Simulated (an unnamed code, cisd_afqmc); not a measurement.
System: BH$_{5}$S, charge 0, singlet. BH5S (SMILES B.S).
B3LYP-D3(BJ)/def2-TZVP minimum from the unnamed code:
```xyz
7

B     -1.2212    -0.6859    -0.0423
H     -1.2348    -1.2061     1.0413
H     -1.9961     0.2243    -0.1696
H     -1.0921    -1.4146    -0.9842
S      0.5157     0.3536     0.0935
H      1.4559    -0.6050    -0.0028
H      0.7226     0.7726    -1.1691
```

Total energies in cc-pV(D+d)Z, 14 correlated electrons, 6 frozen orbitals. Radicals and triplets start from unrestricted determinants; spin-orbit coupling is neglected. Correlated methods leave the cores frozen. No relativity. The Monte Carlo rows (phaseless AFQMC, CISD trial, step 0.005/hartree) carry one-sigma bars that omit the constraint's bias. Outlying blocks are dropped, and bars are widened where a walk drifts. Over all cases where full CI ran beside it in this data, AFQMC minus full CI had a median of +0.1 mEh and passed +0.4 mEh in a tenth of the cases.

| method | program | energy (Eh) | minus CCSDT(Q) (mEh) |
|---|---|---|---|
| HF | unnamed code | -425.09223 | 311.65 |
| MP2 | unnamed code | -425.35118 | 52.70 |
| CCSD | unnamed code | -425.39493 | 8.95 |
| CCSD(T) | unnamed code | -425.40254 | 1.34 |
| CCSDT(Q) | unnamed code | -425.40388 | 0.00 |
| AFQMC/CISD | cisd_afqmc | -425.4031 ± 0.0003 | 0.8 ± 0.3 |

Rough core times of the unnamed code's runs on a shared machine: CCSD(T) under 20 s, CCSDT(Q) 60 s.
